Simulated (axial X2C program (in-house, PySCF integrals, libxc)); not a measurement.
Curves of CmF²⁺ from open-shell CI on f7 s0

Computed with an in-house all-electron X2C program for linear molecules (integrals from PySCF): two-component X2C with atomic mean-field Coulomb and Gaunt terms, basis Cm dyall-v3z, F dyall-v3z (cores contracted in-house). Orbitals come from Hartree–Fock averaged over the configuration Cm f7 s0; CI then distributes these electrons over the f, s shells of Cm.

Scan along the bond; masses Cm 247.070 u, F 18.998 u. Energies in cm⁻¹ from the lowest point; levels are followed by energy order within each Ω. Lowest level at 1.917 Å: 100% f7.

```csv
R (Å),(1)Ω=7/2,(1)Ω=5/2,(1)Ω=3/2,(1)Ω=1/2
1.783,3531,3555,3573,3583
1.850,905,931,949,959
1.917,0,27,46,55
1.994,538,565,584,593
2.070,2262,2289,2308,2317
2.157,5229,5256,5275,5284
2.262,9698,9725,9742,9752
```

Question: Fit the curves (1)Ω=7/2, (1)Ω=5/2, (1)Ω=3/2, (1)Ω=1/2 near their minima.

Answer: From the open-shell CI curves, Te from the lowest:

```csv
level,Te (cm⁻¹),Re (Å),ωe (cm⁻¹)
(1)Ω=7/2,0,1.927,723.7
(1)Ω=5/2,27,1.927,723.6
(1)Ω=3/2,46,1.927,723.6
(1)Ω=1/2,55,1.927,723.6
```

Without dynamic correlation distances can be off by several hundredths of an Å (long for ionic bonds, short for multiple bonds) and the wavenumbers are rough.

Dynamic correlation is missing, so gaps between terms are too wide and other configurations may lie lower; the lowest level listed is that of this model, not necessarily the ground state. At most 4 roots were kept for each Ω > 0 (twice that for Ω = 0) within 2.2 eV of the lowest, so higher up levels can be missing between those listed; levels with Ω > 0 are doubly degenerate and listed once, Ω = 0 levels singly. States that fill the shells left empty in the average are placed too high.

Cost: 9 timed runs behind this (inputs of 2 atoms) took 2.4 to 42 s of wall time each (median 2.6 s), on one thread of AMD EPYC 7R43 (Zen 3). The hosts were shared with other jobs.
